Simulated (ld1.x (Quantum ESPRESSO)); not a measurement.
**Logarithmic derivatives: copper (Cu), TM**

ld1.x (Quantum ESPRESSO) 7.5 input, shortened:

```
&input
   title='Cu', zed=29., rel=1, dft='PZ', iswitch=3,
   config='[Ar] 3d10 4s0.5 4p0'
 /
 &inputp
   pseudotype=2, tm=.true., lloc=-2, rcloc=0.85,
   nlcc=.true., new_core_ps=.true., rcore=0.82
 /
3
3S  1  0   2.00   0.00  0.80  0.80  0.0
3P  2  1   6.00   0.00  0.85  0.85  0.0
3D  3  2  10.00   0.00  0.75  0.75  0.0
 &test
   configts(1)='3s2 3p6 3d10 4s0.5 4p0'
 /
```

Occupied shells without a wave of their own: 4s. They enter only through the test configuration that unscreens the potential, and ld1.x also counts them in the model core charge.

The phase is arctan(r·u′/u) with u = r·R(r), unwrapped; energies in Ry, scanned from -11 to 5 Ry. A pole is an energy at which the radial function vanishes at the test radius. The pseudo phase is shifted by a multiple of π to meet the all-electron one at the reference energy, and phase errors are pseudo minus all-electron; the curves can meet again beyond the range given. Levels narrower than the energy grid can be missing from the lists of poles.

```
channel  radius (bohr)  reference energy (Ry)  poles, all-electron  poles, pseudo  unbroken range about the reference energy with phases within 0.05 rad  phase error 1 Ry above the reference energy (rad)
      s           0.95                  -8.69                -2.83          -2.79                                                        the whole range                                             +0.000
      p           0.95                  -5.60                 0.43           0.41                                                        the whole range                                             +0.000
      d           0.95                  -0.70                 4.71           4.85                                                        the whole range                                             +0.001
```

ld1.x takes every shell without a wave as core, so the model core holds the 4s electrons as well and exchange and correlation see them twice. This cancels in the reference configuration, but the file is broken for other ones, and its errors say nothing about a proper core correction.

Phases in the d channel:

```
E (Ry)  all-electron  pseudo
-11.00         1.224   1.226
-10.76         1.220   1.221
-10.52         1.214   1.216
-10.28         1.209   1.211
-10.04         1.203   1.205
 -9.80         1.197   1.199
 -9.56         1.191   1.193
 -9.32         1.184   1.186
 -9.08         1.177   1.179
 -8.84         1.170   1.172
 -8.60         1.162   1.164
 -8.36         1.154   1.156
 -8.12         1.145   1.147
 -7.88         1.136   1.138
 -7.64         1.126   1.129
 -7.40         1.116   1.118
 -7.16         1.104   1.107
 -6.92         1.092   1.095
 -6.68         1.079   1.082
 -6.44         1.065   1.067
 -6.20         1.050   1.052
 -5.96         1.033   1.036
 -5.72         1.015   1.018
 -5.48         0.995   0.998
 -5.24         0.973   0.976
 -5.00         0.949   0.952
 -4.76         0.922   0.925
 -4.52         0.892   0.895
 -4.28         0.858   0.861
 -4.04         0.820   0.823
 -3.80         0.776   0.780
 -3.56         0.727   0.731
 -3.32         0.671   0.674
 -3.08         0.606   0.609
 -2.84         0.531   0.534
 -2.60         0.444   0.447
 -2.36         0.345   0.347
 -2.12         0.232   0.234
 -1.88         0.105   0.107
 -1.64        -0.032  -0.031
 -1.40        -0.177  -0.177
 -1.16        -0.324  -0.324
 -0.92        -0.467  -0.467
 -0.68        -0.600  -0.600
 -0.44        -0.721  -0.721
 -0.20        -0.828  -0.828
  0.04        -0.922  -0.921
  0.28        -1.004  -1.003
  0.52        -1.075  -1.073
  0.76        -1.137  -1.135
  1.00        -1.190  -1.188
  1.24        -1.237  -1.235
  1.48        -1.279  -1.276
  1.72        -1.316  -1.312
  1.96        -1.349  -1.345
  2.20        -1.378  -1.374
  2.44        -1.405  -1.400
  2.68        -1.429  -1.424
  2.92        -1.451  -1.446
  3.16        -1.471  -1.466
  3.40        -1.490  -1.484
  3.64        -1.507  -1.501
  3.88        -1.523  -1.517
  4.12        -1.538  -1.531
  4.36        -1.552  -1.545
  4.60        -1.565  -1.558
  4.84        -1.578  -1.570
```

Cost: the run behind this needed 2.5 s of wall time on one thread (processor not recorded).
